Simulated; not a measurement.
The table gives one normalised radial function P(r) = r R(r) (large component) of Pa+ in [Rn] 5f1 7s2 7p1 (r in bohr). Method: Dirac Kohn-Sham, PBEsol, spin-unpolarised, spherical densities, point nucleus; open shells are shared between the two j in proportion to 2j + 1; computed with a radial shooting solver on a logarithmic mesh with Libxc functionals.

r	P
0.0005507	0.0061
0.0006463	0.0070
0.0007584	0.0080
0.0008972	0.0093
0.001053	0.0108
0.001236	0.0125
0.00145	0.0145
0.001715	0.0171
0.002013	0.0200
0.002362	0.0234
0.002772	0.0276
0.003253	0.0325
0.003848	0.0388
0.004515	0.0459
0.005299	0.0544
0.006218	0.0643
0.007356	0.0765
0.008632	0.0897
0.01013	0.1045
0.01189	0.1205
0.01395	0.1369
0.0165	0.1534
0.01937	0.1664
0.02273	0.1744
0.02667	0.1740
0.03155	0.1607
0.03702	0.1320
0.04344	0.0853
0.05098	0.0208
0.05983	-0.0570
0.07077	-0.1420
0.08305	-0.2091
0.09746	-0.2421
0.1144	-0.2219
0.1353	-0.1328
0.1588	0.0075
0.1863	0.1688
0.2187	0.2985
0.2566	0.3404
0.3035	0.2512
0.3562	0.0481
0.418	-0.2093
0.4905	-0.4260
0.5803	-0.5072
0.6809	-0.3914
0.7991	-0.1042
0.9377	0.2721
1.1	0.6260
1.302	0.8696
1.528	0.9324
1.793	0.8426
2.104	0.6555
2.489	0.4317
2.92	0.2504
3.427	0.1249
4.022	0.0527
4.72	0.0183
5.583	0.0047
6.552	0.0010
7.689	0.0002
9.023	0.0000
10.67	0.0000
12.53	0.0000
14.7	0.0000

Which n and l does it have? It may be an empty orbital.

Answer. n = 6, l = 1: the number of nodes gives n - l - 1 = 4, the rise at small r points to l (for j = l - 1/2 the large component starts as r^gamma with gamma = sqrt(l^2 - (Z/c)^2) = 0.75 and the r^(l+1) term takes over further out; the orbital of l - 1 with the same j starts with the same power, but with a larger coefficient, and does not steepen), and the extent must fit the shell. The curve is that of 6p1/2; the two j differ most near the nucleus, where j = l - 1/2 has the larger amplitude, and in heavy atoms j = l - 1/2 is also the more compact. 6p1/2: eigenvalue -40.962 eV, 4 radial nodes at r = 0.0533, 0.158, 0.367, 0.837 bohr, <r> = 1.65 bohr, 90 % of the charge inside 2.36 bohr.

Time and hardware: the run behind this took 0.23 s (wall time) on one thread (processor not recorded).
